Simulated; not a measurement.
`ClCC1=CN1` and `[OH][GeH2][C]1=CN1` differ in one atom or group.

PBE0-D4/def2-TZVP geometries, multiplicity 1. Each molecule was computed in one conformer, which needn't be the lowest.

Scalar relativity is left out up to krypton.

```
                                        property  `ClCC1=CN1`
  size of the dipole moment (PBE/def2-TZVPP) / D         2.01
size of the dipole moment (B3LYP/def2-TZVPP) / D         2.11
              LUMO energy (PBE0/def2-TZVPP) / eV        -0.84
               LUMO energy (PBE/def2-TZVPP) / eV        -1.88
             HOMO–LUMO gap (PBE/def2-TZVPP) / eV         3.06
         HOMO–LUMO gap (ωB97M-V/def2-TZVPP) / eV         9.82
```

(1) What does the change do to each property? (Best estimate.)

Answers

(1) The program gave:
| property | `[OH][GeH2][C]1=CN1` | shift |
| --- | --- | --- |
| size of the dipole moment (PBE/def2-TZVPP) / D | 0.69 | -1.32 |
| size of the dipole moment (B3LYP/def2-TZVPP) / D | 0.77 | -1.34 |
| LUMO energy (PBE0/def2-TZVPP) / eV | -0.90 | -0.06 |
| LUMO energy (PBE/def2-TZVPP) / eV | -1.85 | 0.03 |
| HOMO–LUMO gap (PBE/def2-TZVPP) / eV | 3.07 | 0.01 |
| HOMO–LUMO gap (ωB97M-V/def2-TZVPP) / eV | 9.59 | -0.23 |

Dipoles are sizes alone; their direction can turn.

B3LYP here is the variant with VWN-RPA as its local correlation; programs differ in this.

Positive LUMOs are unbound, so they and the gaps depend on the basis.

Wall times of runs on species here (9 to 10 atoms): PBE0-D4/def2-TZVPP single point (2 runs), 3.1 to 8.5 s each on 2 to 4 threads; wB97M-V/def2-TZVPP single point (2 runs), 12 to 16 s each on 2 to 4 threads; PBE0-D4/def2-TZVP relaxation (2 runs), 46 to 87 s each on 2 to 4 threads; PBE0-D4/def2-TZVP vibrational analysis, 4 min on 2 threads. They ran on Arm Neoverse V1 or Intel Xeon Platinum 8488C. The hosts were shared, and the program was a development build.
